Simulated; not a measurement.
BaF (SMILES [F][Ba]), doublet, geometry from GFN2-xTB (such geometries of metal compounds can be far from the true shape) (the spin is typed, not shown lowest) (core potentials on Ba), with bond 1-2 at 1.5 times its length.

Input for the program:
Input:
```yaml
crystal:
  periodic: [false, false, false]
  atoms:
    - {symbol: Ba, position_ang: [0.00000000, 0.00000000, -1.26350329]}
    - {symbol: F, position_ang: [0.00000000, 0.00000000, 1.70496829]}
basis:
  gaussian:
    orbitals: def2-SV_P_.json
hamiltonian:
  xc: b3lyp
magnetization: {spin_polarized: true, initial_magnetization: 1}
```
The basis file holds def2-SV(P) in the JSON format of the Basis Set Exchange.

What does this run give for the total energy, <S^2>, number of basis functions?


```json
{
 "total_energy": "-125.2278 Eh",
 "<S^2>": "0.750",
 "number_of_basis_functions": "44"
}
```
